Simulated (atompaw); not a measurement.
**LDA (PW92) PAW (atompaw) dataset for Se (Z = 34), scalar-relativistic all-electron reference.**

atompaw 4.2.0.5 was run on this input:

```
Se 34
LDA-PW scalarrelativistic loggrid 1500 logderivrange -3 5 201
4 4 3 0 0 0
4 1 4
0 0 0
c
c
c
v
c
c
v
c
2
1.25 1.10 1.00 1.05
y
0.05
n
y
-0.1
n
y
0.45
n
custom rrkj gramschmidtortho besselshape
bessel
1.25
1.25
0.75
1.25
1.25
PWSCFOUT
UPFDX 0.0125d0 UPFXMIN -7.d0 UPFZMESH 34.d0
END
```

Command:

```bash
atompaw < Se.input > Se.log
```

The program printed (summary file):

```
[... start of the log left out ...]
 Total energy
   Total                    :    -4853.57871775312833
   Valence                  :     -182.59081946705979

 PAW parameters:
       lmax =            2
         rc =    1.2563334165551387
        irc =         1009
   rc_shape =    1.1065837804189553
    rc_vloc =    1.0082344427254539
    rc_core =    1.0518059572119771
   Vloc: truncated form - Vps(r)=A.sin(qr)/r for r<rc
   Projector type: RRKJ pseudization + Gram-Schmidt ortho.
   Bessel compensation charge shape zeroed at   1.1066E+00

 Number of basis functions     5
 No.   n  nodes  l      Energy         Cp coeff         Occ
  1    4    3    0   -0.1284991E+01  0.1000000E+01  0.2000000E+01
  2  999    4    0    0.5000000E-01  0.3039238E-02  0.0000000E+00
  3    4    2    1   -0.4891624E+00  0.1000000E+01  0.4000000E+01
  4  999    3    1   -0.1000000E+00  0.1001043E+01  0.0000000E+00
  5  999    1    2    0.4500000E+00  0.1000000E+01  0.0000000E+00

 Eigenvalues of overlap operator (in the basis of projectors):
    1       -3.97761849E+00
    2        3.72416031E+00
    3        1.68193857E+01
    4        2.14706876E+01
    5        2.85457257E+03

The overlap operator has at least one negative eigenvalue!
It might be not positive definite...
Program is stopping.
This probably means that your projectors are too similar
or that your PAW basis is incomplete.
Advice: try to change your input parameters (f.i. : reference energies).
```

The run stopped because the overlap operator built from these waves and projectors is not positive definite.

The run took about 3.4 s on one core of a shared server CPU.
